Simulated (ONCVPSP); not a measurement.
PBE ONCV dataset for cobalt (Co), non-relativistic all-electron reference.

Co (Z = 27), optimised norm-conserving Vanderbilt (ONCV), made with ONCVPSP 4.0.1 (PBE, non-relativistic). Core [Ne], reference 3s2 3p6 3d7 4s2. Waves: 3s+4s: rc 1.15 bohr, ncon 4, nbas 8, qcut 10.8 1/bohr, 2 projectors; 3p: rc 1.00 bohr, ncon 4, nbas 7, qcut 16.3 1/bohr, 2 projectors, debl 2.6 Ha; 3d: rc 1.55 bohr, ncon 5, nbas 10, qcut 9.6 1/bohr, 2 projectors, debl 0.3 Ha. Local part: polynomial inside 0.75 bohr (lpopt 4, dvloc0 0 Ha). Core correction: Teter function fitted to the true core (icmod 2), fcfact 0.7.

In the d channel the program set the typed energies aside and used -0.313, 0.250 Ha.

Estimate the cutoffs (Ha) at which the residual kinetic energy of the hardest occupied pseudo-wave falls to 1 and 0.1 mHa per electron.

63 Ha and 83 Ha.

What does a ghost test show?

No bound ghost flagged; no localised positive-energy state flagged.

Which valence shell sets the plane-wave cutoff?

3p: 63 Ha for 1 mHa per electron, against 42 Ha for 3s.

Tests: 3s2 3p6 3d7 4s1; 3s2 3p6 3d7 4s0; 3s2 3p6 3d6 4s0; 3s2 3p6 3d8 4s0. Which has the largest error in its energy relative to the reference configuration, and how large is it?

3s2 3p6 3d8 4s0, with +45 meV (all-electron minus pseudo) on +5.95 eV.

Timing: the ONCVPSP run behind this took 4.5 s of wall time on one thread (processor not recorded).
